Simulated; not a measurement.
Values are calculated unless marked as measured or tabulated.
Charge is removed step by step from the 6s down level of the uranium ion U+, starting from [Xe] 4f14 5d10 5f3 6s(up 1, down 1) 6p6 7s2. Level of theory: scalar-relativistic Kohn-Sham, BLYP, spin-polarised, spherical densities, finite nucleus; open shells are filled with parallel spins first (spin-orbit coupling, left out, can overturn this in heavy ions); Fermi nuclear charge, rms radius 5.8571 fm (a radial shooting solver on a logarithmic mesh with Libxc functionals).

| removed (e) | E - E(0) (eV) | eigenvalue (eV) | E minus straight line (eV) |
|---|---|---|---|
| 0 | 0.000 | -54.050 | 0.000 |
| 0.125 | 6.836 | -55.414 | -0.617 |
| 0.25 | 13.843 | -56.799 | -1.062 |
| 0.375 | 21.024 | -58.201 | -1.332 |
| 0.5 | 28.382 | -59.621 | -1.427 |
| 0.625 | 35.919 | -61.058 | -1.343 |
| 0.75 | 43.636 | -62.509 | -1.078 |
| 0.875 | 51.535 | -63.975 | -0.631 |
| 1 | 59.618 | -65.455 | 0.000 |

Removing the whole electron costs 59.618 eV by Delta-SCF, against 54.050 eV from minus the eigenvalue at the starting occupation. Slater's transition state (half an electron removed) gives 59.621 eV. Integrating minus the eigenvalue over the occupation (Janak's theorem) gives 59.665 eV. In this scalar-relativistic scheme the density is built from large components alone, so the theorem holds only approximately. The mean slope of the eigenvalue, de/dn, is 11.4 eV per electron.

Run times: 9 timed runs behind this needed 0.25 to 0.27 s of wall time each (median 0.26 s), on one thread (processor not recorded).
